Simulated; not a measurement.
Reactions of C3H5BO (`C#CBCO`).

Computed with an electronic-structure code on PBE0-D4/def2-TZVP structures; ΔE is electronic, products minus reactants. CBS: MP2 limit from def2 TZ/QZ plus the TZ coupled-cluster correction, frozen cores. This one scheme is used for every species. Functionals use def2-TZVPP. Each species was taken in one conformer, which may not be the lowest. Close contacts that the SMILES don't draw, and that count in the energies: B···O 1.69 Å in `OCBBCl`; B···O 1.69 Å in `OC[BH][AlH][SH]`.

```
                                             reaction  CCSD/CBS(def2) (eV)  r2SCAN-D4 (eV)  ωB97M-V (eV)  PBE0-D4 (eV)
                       `C#CBCO` + H₂ → `BC#C` + CH₃OH                -0.16           -0.03         -0.08         -0.06
                                `C#CBCO` → `C=C1CBO1`                -1.76           -1.91         -1.88         -2.00
      `C#CBCO` + `C=C(O)BCl` → `OCBBCl` + `C#CC(=C)O`                 1.18            1.09          1.14          1.06
      `C#CBCO` + `FCN[SiH3]` → `C#CBF` + `OCCN[SiH3]`                -1.67           -1.54         -1.59         -1.54
                                `C#CBCO` → `OCB1C=C1`                -0.27           -0.40         -0.40         -0.52
                     `C#CBCO` + HCl → `OCBCl` + `C#C`                -0.44           -0.40         -0.45         -0.40
  `C#CBCO` + `[AlH2][SH]` → `OC[BH][AlH][SH]` + `C#C`                 0.96            0.93          0.90          0.87
`C#CBCO` + `FC[SiH](F)Cl` → `OCBF` + `C#CC[SiH](F)Cl`                -1.93           -1.85         -1.89         -1.88
                     `C#CBCO` + PH₃ → `C#CBP` + CH₃OH                -0.20           -0.24         -0.14         -0.24
          `C#CBCO` + `O[SiH3]` → `OCBO[SiH3]` + `C#C`                -0.85           -0.70         -0.81         -0.70
```

(1) Give the CCSD(T)/CBS values in the same order. (An estimate is asked.)

Largest T1 diagnostic: 0.017, for `C#CBP`.

Answers

(1) The program gave: -0.11, -1.77, 1.14, -1.66, -0.25, -0.44, 0.88, -1.92, -0.22, -0.82 eV.

Wall-clock times of runs on species here (2 to 14 atoms): PBE0-D4/def2-TZVPP single point (24 runs), 0.05 to 8 s each; B97M-V/def2-TZVPP single point (19 runs), 0.15 to 19 s each; PBE0-D4/def2-TZVP relaxation (24 runs), 0.15 s to 2 min each; PBE0-D4/def2-TZVP vibrational analysis (18 runs), 0.15 s to 6.6 min each. They ran on 2 to 4 threads of various AMD EPYC, Arm Neoverse and Intel Xeon processors (where recorded). Some hosts were shared with other jobs. The program was a development build.
